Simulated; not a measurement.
```yaml
crystal:
  periodic: [false, false, false]
  atoms:
    - {symbol: C, position_ang: [-1.372278, -1.892961, -0.069290]}
    - {symbol: Zr, position_ang: [-0.015378, -0.160422, 0.487852]}
    - {symbol: F, position_ang: [0.132853, -0.485137, 2.395409]}
    - {symbol: C, position_ang: [-2.203045, 1.098822, 0.820624]}
    - {symbol: C, position_ang: [-2.004139, 1.015716, -0.577369]}
    - {symbol: C, position_ang: [-0.864818, 1.772905, -0.898493]}
    - {symbol: C, position_ang: [-0.347871, 2.315623, 0.304165]}
    - {symbol: C, position_ang: [-1.194106, 1.913824, 1.358240]}
    - {symbol: C, position_ang: [2.505257, -0.319742, 0.535962]}
    - {symbol: C, position_ang: [2.176324, 0.462014, -0.589765]}
    - {symbol: C, position_ang: [1.512236, -0.370778, -1.519229]}
    - {symbol: C, position_ang: [1.431692, -1.662979, -0.963642]}
    - {symbol: C, position_ang: [2.040244, -1.629712, 0.308033]}
    - {symbol: H, position_ang: [-2.332543, -1.785789, 0.445727]}
    - {symbol: H, position_ang: [-0.911836, -2.826341, 0.273136]}
    - {symbol: H, position_ang: [-1.581672, -2.002067, -1.137841]}
    - {symbol: H, position_ang: [-2.979603, 0.599601, 1.380709]}
    - {symbol: H, position_ang: [-2.616176, 0.459823, -1.270811]}
    - {symbol: H, position_ang: [-0.453226, 1.916720, -1.886098]}
    - {symbol: H, position_ang: [0.517578, 2.955190, 0.394563]}
    - {symbol: H, position_ang: [-1.048939, 2.133075, 2.405407]}
    - {symbol: H, position_ang: [2.988473, 0.032353, 1.435625]}
    - {symbol: H, position_ang: [2.404323, 1.508704, -0.724288]}
    - {symbol: H, position_ang: [1.137360, -0.072663, -2.487169]}
    - {symbol: H, position_ang: [0.976125, -2.523802, -1.426819]}
    - {symbol: H, position_ang: [2.103177, -2.451957, 1.005383]}
basis:
  gaussian: {orbitals: def2-SVPD, fitting: {mean_field: cc-pVTZ-jkfit}}
hamiltonian: {xc: {name: PBE0}, pseudopotentials: {relativity: scalar}}
correlation: {method: rpa, electrons: outside_noble_gas}
```

```sh
$ dft run in.yaml --threads 11 --pin off --events-out ev --progress --plain --max-ram 174080MiB --backend cuda --devices 0, --max-vram 75GiB
```

Question: How does the program answer? (Estimate.)

Answer: the program gave: The input was rejected before any iteration.
```
Functional definition: PBE0
Error: <dir> the basis set cc-pVTZ-JKFIT has no functions for Zr
```
